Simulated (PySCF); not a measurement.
Level of theory: M06-2X/def2-TZVP // B3LYP-D3(BJ)/def2-SVP in PySCF.

```python
import json, numpy as np
from pyscf import gto, dft
from fastk import lowrank_exchange
atoms = """
B     -0.022379    -0.159257    -0.123624
C      0.712560     0.356759    -1.448064
H      0.572172    -0.396930    -2.244232
H      1.800774     0.483703    -1.319241
H      0.301992     1.301850    -1.849513
C      0.667986    -1.362133     0.674909
H      0.227577    -1.550222     1.671771
H      1.756206    -1.231815     0.800462
H      0.523709    -2.294596     0.099361
C     -1.629424    -0.125610    -0.129991
H     -1.993523    -0.932344    -0.791966
H     -2.059216     0.811010    -0.531809
H     -2.088540    -0.315878     0.858102
O      0.353857     1.266154     1.039774
H     -0.118249     1.058323     1.861074
H     -0.108828     2.032280     0.666158
"""
def scf(charge, spin, dm0=None):
    mol = gto.M(atom=atoms, basis='def2-tzvp', ecp={}, charge=charge, spin=spin, verbose=4, max_memory=10080)
    mf = dft.KS(mol, xc='m062x').density_fit(auxbasis="def2-universal-jkfit")
    mf.grids.level = 4
    mf.conv_tol = 1e-8
    mf.max_cycle = 60
    mf.kernel(dm0)
    if not mf.converged:
        mf = mf.newton().run(mf.mo_coeff, mf.mo_occ).undo_soscf()
    return mf
mf = scf(0, 0)
lowrank_exchange(mf)  # same exchange matrices as the stock routine, built faster for response steps
e, occ = np.ravel(mf.mo_energy), np.ravel(mf.mo_occ)
ev = 27.211386245988
occupied, empty = np.sort(e[occ > 0]) * ev, np.sort(e[occ == 0]) * ev
print("highest occupied levels (eV):", np.round(occupied[-6:], 3))
print("lowest empty levels (eV):", np.round(empty[:6], 3))
res = dict(converged=bool(mf.converged), energy=mf.e_tot, dispersion=float(mf.get_dispersion()) if mf.do_disp() else 0.0, nlc=bool(mf.do_nlc()), nao=mf.mol.nao, cycles=mf.cycles,
           occupied=occupied[-8:].tolist(), empty=empty[:8].tolist(), dipole=mf.dip_moment().tolist(), s2=float(mf.spin_square()[0]),
           mulliken=mf.mulliken_pop(verbose=3)[1].tolist(), meta_lowdin=mf.mulliken_meta(verbose=3)[1].tolist())
mf.grids = dft.gen_grid.Grids(mf.mol).set(level=2).build()  # coarser grid for the response steps
for singlet, n in ((True, 6), (False, 3)):
    td = mf.TDA(); td.singlet = singlet; td.nstates = n; td.conv_tol = 1e-4; td.kernel(); td.analyze(verbose=3)
    res["singlets" if singlet else "triplets"] = dict(e=(td.e * ev).tolist(), converged=np.ravel(td.converged).tolist(), f=td.oscillator_strength().tolist() if singlet else None)
dm = mf.make_rdm1()
res["vertical"] = []
for charge, spin in [(1, 1)]:
    ion = scf(charge, spin, np.array([dm / 2, dm / 2]) if dm.ndim == 2 else dm.sum(0))
    res["vertical"].append(dict(charge=charge, spin=spin, energy=ion.e_tot, converged=bool(ion.converged), s2=float(ion.spin_square()[0]), homo=float(np.ravel(ion.mo_energy)[np.ravel(ion.mo_occ) > 0].max() * ev)))
json.dump(res, open("result.json", "w"))
```

Output (fastk is a local helper that only speeds up exchange builds; the second block of atomic charges is the meta-Löwdin one):

```
nuclear repulsion = 184.036327428235
number of shells = 99
number of NR pGTOs = 318
number of NR cGTOs = 221
basis = def2-tzvp
ecp = {}

******** <class 'pyscf.df.df_jk.DFRKS'> ********
method = DFRKS
initial guess = minao
damping factor = 0
level_shift factor = 0
DIIS = <class 'pyscf.scf.diis.CDIIS'>
diis_start_cycle = 1
diis_space = 8
diis_damp = 0
SCF conv_tol = 1e-08
SCF conv_tol_grad = None
SCF max_cycles = 60
direct_scf = False
XC library pyscf.dft.libxc version 7.1.2
    S. Lehtola, C. Steigemann, M. J. T. Oliveira, and M. A. L. Marques,  SoftwareX 7, 1–5 (2018)
XC functionals = m062x
    Y. Zhao and D. G. Truhlar,  Theor. Chem. Acc. 120, 215 (2008)
    Y. Zhao and D. G. Truhlar,  Theor. Chem. Acc. 120, 215 (2008)
radial grids:
    Treutler-Ahlrichs [JCP 102, 346 (1995); DOI:10.1063/1.469408] (M4) radial grids

becke partition: Becke, JCP 88, 2547 (1988); DOI:10.1063/1.454033
grids dens level: 4
symmetrized grids: False
small_rho_cutoff = 0
Initial guess from minao.
tot grids = 314976
******** <class 'pyscf.df.df.DF'> ********
auxbasis = def2-universal-jkfit
init E= -221.191249241596
  HOMO = -0.3475974613179  LUMO = -0.0115209636889269  gap/eV = 9.14511
cycle= 1 E= -220.92016149784  delta_E= 0.271  |g|= 0.613  |ddm|= 2.51
  HOMO = -0.250841638544466  LUMO = 0.0296005041994825  gap/eV = 7.63122
cycle= 2 E= -220.933175673577  delta_E= -0.013  |g|= 0.601  |ddm|= 1.11
  HOMO = -0.332729374356182  LUMO = 0.0134483054733749  gap/eV = 9.41997
cycle= 3 E= -221.007616355837  delta_E= -0.0744  |g|= 0.0636  |ddm|= 0.613
  HOMO = -0.337055776292531  LUMO = 0.0206899350377689  gap/eV = 9.73476
cycle= 4 E= -221.008176750859  delta_E= -0.00056  |g|= 0.0327  |ddm|= 0.0589
  HOMO = -0.333114181851803  LUMO = 0.0209616494288873  gap/eV = 9.63489
cycle= 5 E= -221.008399091498  delta_E= -0.000222  |g|= 0.005  |ddm|= 0.0229
  HOMO = -0.333977411211871  LUMO = 0.0206252600926327  gap/eV = 9.64923
cycle= 6 E= -221.008405266605  delta_E= -6.18e-06  |g|= 0.000991  |ddm|= 0.00813
  HOMO = -0.333829274722356  LUMO = 0.0207026373453907  gap/eV = 9.64730
cycle= 7 E= -221.008405576043  delta_E= -3.09e-07  |g|= 0.000367  |ddm|= 0.00149
  HOMO = -0.333875148295573  LUMO = 0.0206938647249224  gap/eV = 9.64831
cycle= 8 E= -221.008405610877  delta_E= -3.48e-08  |g|= 6.46e-05  |ddm|= 0.000549
  HOMO = -0.333874509179826  LUMO = 0.0206957793939431  gap/eV = 9.64835
cycle= 9 E= -221.008405612276  delta_E= -1.4e-09  |g|= 1.78e-05  |ddm|= 8.82e-05
  HOMO = -0.333876429208224  LUMO = 0.0206973714436565  gap/eV = 9.64844
Extra cycle  E= -221.008405612344  delta_E= -6.8e-11  |g|= 1.09e-05  |ddm|= 2.89e-05
converged SCF energy = -221.008405612344
highest occupied levels (eV): [-11.41  -11.377 -11.11  -11.091  -9.137  -9.085]
lowest empty levels (eV): [0.563 2.105 2.256 2.96  3.168 3.469]
Dipole moment(X, Y, Z, Debye): -0.98184,  2.35107,  1.90683
 ** Mulliken atomic charges  **
charge of    0B =      0.06810
charge of    1C =     -0.49541
charge of    2H =      0.13867
charge of    3H =      0.13438
charge of    4H =      0.11271
charge of    5C =     -0.49651
charge of    6H =      0.11266
charge of    7H =      0.13459
charge of    8H =      0.13882
charge of    9C =     -0.49584
charge of   10H =      0.14565
charge of   11H =      0.12380
charge of   12H =      0.12390
charge of   13O =     -0.47619
charge of   14H =      0.36544
charge of   15H =      0.36525
 ** Mulliken atomic charges  **
charge of    0B =      0.21425
charge of    1C =     -0.45017
charge of    2H =      0.11522
charge of    3H =      0.10254
charge of    4H =      0.08803
charge of    5C =     -0.45035
charge of    6H =      0.08779
charge of    7H =      0.10250
charge of    8H =      0.11538
charge of    9C =     -0.45568
charge of   10H =      0.11941
charge of   11H =      0.08797
charge of   12H =      0.08800
charge of   13O =     -0.49950
charge of   14H =      0.36730
charge of   15H =      0.36728
tot grids = 115136

******** <class 'pyscf.tdscf.rks.TDA'> for <class 'pyscf.df.df_jk.DFRKS'> ********
nstates = 6 singlet
deg_eia_thresh = 1.000e-03
wfnsym = None
conv_tol = 0.0001
eigh lindep = 1e-12
eigh level_shift = 0
eigh max_cycle = 100

Excitation energies (eV)
[7.00278246 7.17025373 8.28078805 8.33900835 8.50429897 8.5508284 ]

** Singlet excitation energies and oscillator strengths **
Excited State   1:      7.00278 eV    177.05 nm  f=0.0140
Excited State   2:      7.17025 eV    172.91 nm  f=0.0202
Excited State   3:      8.28079 eV    149.73 nm  f=0.0428
Excited State   4:      8.33901 eV    148.68 nm  f=0.0424
Excited State   5:      8.50430 eV    145.79 nm  f=0.0683
Excited State   6:      8.55083 eV    145.00 nm  f=0.0292

******** <class 'pyscf.tdscf.rks.TDA'> for <class 'pyscf.df.df_jk.DFRKS'> ********
nstates = 3 triplet
deg_eia_thresh = 1.000e-03
wfnsym = None
conv_tol = 0.0001
eigh lindep = 1e-12
eigh level_shift = 0
eigh max_cycle = 100

Excitation energies (eV)
[6.91877607 7.1045987  7.96326552]

** Triplet excitation energies and oscillator strengths **
Excited State   1:      6.91878 eV    179.20 nm  f=0.0000
Excited State   2:      7.10460 eV    174.51 nm  f=0.0000
Excited State   3:      7.96327 eV    155.70 nm  f=0.0000

nuclear repulsion = 184.036327428235
number of shells = 99
number of NR pGTOs = 318
number of NR cGTOs = 221
basis = def2-tzvp
ecp = {}

******** <class 'pyscf.df.df_jk.DFUKS'> ********
method = DFUKS
initial guess = minao
damping factor = 0
level_shift factor = 0
DIIS = <class 'pyscf.scf.diis.CDIIS'>
diis_start_cycle = 1
diis_space = 8
diis_damp = 0
SCF conv_tol = 1e-08
SCF conv_tol_grad = None
SCF max_cycles = 60
direct_scf = False
number electrons alpha = 21  beta = 20
XC library pyscf.dft.libxc version 7.1.2
    S. Lehtola, C. Steigemann, M. J. T. Oliveira, and M. A. L. Marques,  SoftwareX 7, 1–5 (2018)
XC functionals = m062x
    Y. Zhao and D. G. Truhlar,  Theor. Chem. Acc. 120, 215 (2008)
    Y. Zhao and D. G. Truhlar,  Theor. Chem. Acc. 120, 215 (2008)
radial grids:
    Treutler-Ahlrichs [JCP 102, 346 (1995); DOI:10.1063/1.469408] (M4) radial grids

becke partition: Becke, JCP 88, 2547 (1988); DOI:10.1063/1.454033
grids dens level: 4
symmetrized grids: False
small_rho_cutoff = 0
tot grids = 314976
******** <class 'pyscf.df.df.DF'> ********
auxbasis = def2-universal-jkfit
init E= -221.008405612344
  alpha nocc = 21  HOMO = -0.333875122295443  LUMO = 0.0206966791077008
  beta  nocc = 20  HOMO = -0.335785080280671  LUMO = -0.333875122295442

WARN: HOMO -0.333875122295443 >= LUMO -0.333875122295442

cycle= 1 E= -220.588720931538  delta_E= 0.42  |g|= 0.274  |ddm|= 0.465
  alpha nocc = 21  HOMO = -0.63295059584846  LUMO = -0.179785031571576
  beta  nocc = 20  HOMO = -0.622447309912552  LUMO = -0.504424395720342
  HOMO = -0.622447309913  LUMO = -0.50442439572  gap/eV = 3.21157
cycle= 2 E= -220.598025079792  delta_E= -0.0093  |g|= 0.273  |ddm|= 0.535
  alpha nocc = 21  HOMO = -0.575929244216514  LUMO = -0.146792296263719
  beta  nocc = 20  HOMO = -0.558794716383208  LUMO = -0.419893503372606
  HOMO = -0.558794716383  LUMO = -0.419893503373  gap/eV = 3.77969
cycle= 3 E= -220.637809053334  delta_E= -0.0398  |g|= 0.0265  |ddm|= 0.183
  alpha nocc = 21  HOMO = -0.566303879492306  LUMO = -0.144744003854409
  beta  nocc = 20  HOMO = -0.548756883830887  LUMO = -0.410918336017119
  HOMO = -0.548756883831  LUMO = -0.410918336017  gap/eV = 3.75078
cycle= 4 E= -220.6381029663  delta_E= -0.000294  |g|= 0.0171  |ddm|= 0.0341
  alpha nocc = 21  HOMO = -0.568212983870588  LUMO = -0.144563794306112
  beta  nocc = 20  HOMO = -0.550012553112971  LUMO = -0.408848366725604
  HOMO = -0.550012553113  LUMO = -0.408848366726  gap/eV = 3.84127
cycle= 5 E= -220.638273739844  delta_E= -0.000171  |g|= 0.0038  |ddm|= 0.0142
  alpha nocc = 21  HOMO = -0.568375861908404  LUMO = -0.144468858551242
  beta  nocc = 20  HOMO = -0.55000661839513  LUMO = -0.408574187547682
  HOMO = -0.550006618395  LUMO = -0.408574187548  gap/eV = 3.84857
cycle= 6 E= -220.638295177227  delta_E= -2.14e-05  |g|= 0.00192  |ddm|= 0.00625
  alpha nocc = 21  HOMO = -0.568386675587988  LUMO = -0.14461758102539
  beta  nocc = 20  HOMO = -0.549988461023318  LUMO = -0.408511436253665
  HOMO = -0.549988461023  LUMO = -0.408511436254  gap/eV = 3.84979
cycle= 7 E= -220.638299490269  delta_E= -4.31e-06  |g|= 0.000871  |ddm|= 0.00243
  alpha nocc = 21  HOMO = -0.568538482555727  LUMO = -0.144625242283755
  beta  nocc = 20  HOMO = -0.550105857892905  LUMO = -0.408488834807201
  HOMO = -0.550105857893  LUMO = -0.408488834807  gap/eV = 3.85360
cycle= 8 E= -220.638300883736  delta_E= -1.39e-06  |g|= 0.000285  |ddm|= 0.00154
  alpha nocc = 21  HOMO = -0.568505703814768  LUMO = -0.144630894366411
  beta  nocc = 20  HOMO = -0.550066444382413  LUMO = -0.408475860435935
  HOMO = -0.550066444382  LUMO = -0.408475860436  gap/eV = 3.85288
cycle= 9 E= -220.638301053632  delta_E= -1.7e-07  |g|= 0.000115  |ddm|= 0.000521
  alpha nocc = 21  HOMO = -0.568515360977173  LUMO = -0.144631538070289
  beta  nocc = 20  HOMO = -0.550072279421997  LUMO = -0.408475129807222
  HOMO = -0.550072279422  LUMO = -0.408475129807  gap/eV = 3.85305
cycle= 10 E= -220.638301080634  delta_E= -2.7e-08  |g|= 3.52e-05  |ddm|= 0.000227
  alpha nocc = 21  HOMO = -0.568516647771421  LUMO = -0.144632500037705
  beta  nocc = 20  HOMO = -0.550070561400243  LUMO = -0.408473577144132
  HOMO = -0.5500705614  LUMO = -0.408473577144  gap/eV = 3.85305
cycle= 11 E= -220.638301084352  delta_E= -3.72e-09  |g|= 1.95e-05  |ddm|= 8.25e-05
  alpha nocc = 21  HOMO = -0.568515580259884  LUMO = -0.144631490584068
  beta  nocc = 20  HOMO = -0.550067412945491  LUMO = -0.408468055547552
  HOMO = -0.550067412945  LUMO = -0.408468055548  gap/eV = 3.85311
Extra cycle  E= -220.638301085657  delta_E= -1.31e-09  |g|= 1.8e-05  |ddm|= 4.49e-05
converged SCF energy = -220.638301085657  <S^2> = 0.75350482  2S+1 = 2.0035018
```

Cost: around 25 core-minutes (rough).
